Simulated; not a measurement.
Consider the redistribution: `O[SiH2]C(F)Br` + `[NH2][GeH2][CH2]Cl` → `FC([SiH3])Br` + `[NH2][GeH]([OH])[CH2]Cl`.

Calculated with an electronic-structure code (gas phase, PBE0-D4/def2-TZVP geometries, no zero-point term in ΔE). CBS: MP2 limit from def2 TZ/QZ plus the TZ coupled-cluster correction, frozen cores. For Br, Ge outer-core shells are correlated without core-valence functions, which leaves a few kJ/mol of doubt a bond. Scalar relativity is left out up to krypton. Each species was taken in one conformer, which may not be the lowest.

`O[SiH2]C(F)Br`:

Cartesian coordinates in Å:
```
O 0.896 -1.446 -0.755
Si -0.370 -0.800 0.054
C -0.125 1.069 0.318
F -0.038 1.704 -0.897
Br 1.513 1.388 1.321
H 1.129 -1.076 -1.608
H -0.450 -1.463 1.371
H -1.645 -0.932 -0.702
H -0.911 1.557 0.899
```

`[NH2][GeH2][CH2]Cl`:

Z-matrix (Å, degrees):
```
Ge
C 1 1.976
N 1 1.834 2 112.9
H 1 1.540 2 108.7 3 -119.2
H 1 1.535 2 107.8 3 119.0
Cl 2 1.784 1 109.5 3 -54.7
H 2 1.090 1 111.9 3 -173.8
H 2 1.090 1 111.5 3 64.1
H 3 1.011 1 113.3 2 55.8
H 3 1.011 1 114.2 2 -69.0
```

`FC([SiH3])Br`:

Cartesian coordinates in Å:
```
F -1.813 -0.082 -0.665
C -0.548 0.431 -0.621
Si 0.472 -0.346 0.786
Br 0.358 0.060 -2.311
H -0.622 1.519 -0.582
H -0.233 -0.092 2.070
H 1.801 0.310 0.793
H 0.586 -1.799 0.531
```

`[NH2][GeH]([OH])[CH2]Cl`:

Z-matrix (Å, degrees):
```
Ge
O 1 1.779
C 1 1.960 2 102.0
N 1 1.826 2 107.4 3 121.9
H 1 1.538 2 112.8 3 -120.2
H 2 0.960 1 111.6 3 -162.9
Cl 3 1.782 1 109.4 2 178.6
H 3 1.089 1 111.4 2 -62.0
H 3 1.089 1 110.9 2 59.4
H 4 1.010 1 114.9 2 156.5
H 4 1.010 1 115.9 2 -74.7
```

```csv
species,MP2/CBS(def2) energy (Eh)
`O[SiH2]C(F)Br`,-3077.78801
`[NH2][GeH2][CH2]Cl`,-2632.18981
`FC([SiH3])Br`,-3002.56088
`[NH2][GeH]([OH])[CH2]Cl`,-2707.39898
```

(1) Work out ΔE.

Largest T1 diagnostic among the species: 0.011.

## Answers

(1) ΔE = (-3002.56088) + (-2707.39898) − (-3077.78801) − (-2632.18981) = 0.01796 Eh = +47.2 kJ/mol. CCSD(T)/CBS gives +45.9 kJ/mol.

Wall-clock times of runs on species here (8 to 11 atoms): PBE0-D4/def2-TZVP relaxation (4 runs), 15 to 37 s each. They ran on 2 to 4 threads of AMD EPYC 7R13 or Arm Neoverse V1, plus one NVIDIA H100 GPU for one of the runs. The hosts and some GPUs were shared, so the times are rough. The program was a development build.
